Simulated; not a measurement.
Energy profile

The step: C₂H₆AlCl ([CH3][Al]([CH3])[Cl]) + CH₄ → C₃H₉Al ([CH3][Al]([CH3])[CH3]) + HCl; bonds formed: Al1–C6, Cl2–H5; bonds broken: Al1–Cl2, H5–C6 (atoms numbered as in the saddle structure below).

```
15
angstrom
Al 0.0062 -0.2096 -0.0646
Cl 2.0898 0.6123 -1.3106
C 0.7115 -1.4606 1.2567
C -1.2440 -0.6771 -1.4883
H 1.2330 1.3293 -0.4944
C -0.0985 1.7214 0.5586
H 1.1192 -2.3588 0.7841
H -0.0782 -1.7917 1.9407
H 1.5039 -1.0170 1.8656
H -0.9545 -1.6028 -1.9933
H -2.2509 -0.8350 -1.0868
H -1.3171 0.1066 -2.2465
H -0.3991 2.4966 -0.1512
H -0.9812 1.5563 1.1970
H 0.6601 2.1302 1.2328
```

Electronic energies by CCSD(T) at an estimated basis limit (MP2 extrapolated from triple and quadruple zeta, plus CCSD(T) − MP2 in triple zeta), on PBE0-D4/def2-TZVP structures; C3H10AlCl, closed shell; no counterpoise correction. Program: an electronic-structure code. Basis: def2-TZVPP and def2-QZVPP. Cores are frozen in the correlated methods. Extrapolation: Hartree–Fock as exp(−7.88 √X), correlation as X^−2.97.

Give the profile in kJ/mol, counted from the separated reactants. (To be estimated.)

The calculation gives:
| point | kJ/mol |
| --- | --- |
| separated: C2H6AlCl (linked as [CH3][Al]([CH3])[Cl]; Al1, Cl2, C3, C4, H7, H8, H9, H10, H11, H12; singlet) + CH4 (H5, C6, H13, H14, H15; singlet) | 0.0 |
| start structure | -10.9 |
| saddle | 187.0 |
| end structure | 162.7 |
| separated: C3H9Al (linked as [CH3][Al]([CH3])[CH3]; Al1, C3, C4, C6, H7, H8, H9, H10, H11, H12, H13, H14, H15; singlet) + HCl (Cl2, H5; singlet) | 186.3 |

The T1 diagnostic stays at or below 0.010. The start structure is not quite a true minimum (one mode of 47i cm⁻¹).

For scale, one of the runs: CCSD(T)/def2-TZVPP, 317 basis functions, launched by `dft run in.yaml --threads 8 --pin off --events-out ev --progress --plain --max-ram 19148MiB`. The run took 2.3 min on 8 CPU threads of an AMD EPYC 7B13 (shared host), with 12 GiB of host memory at its peak.
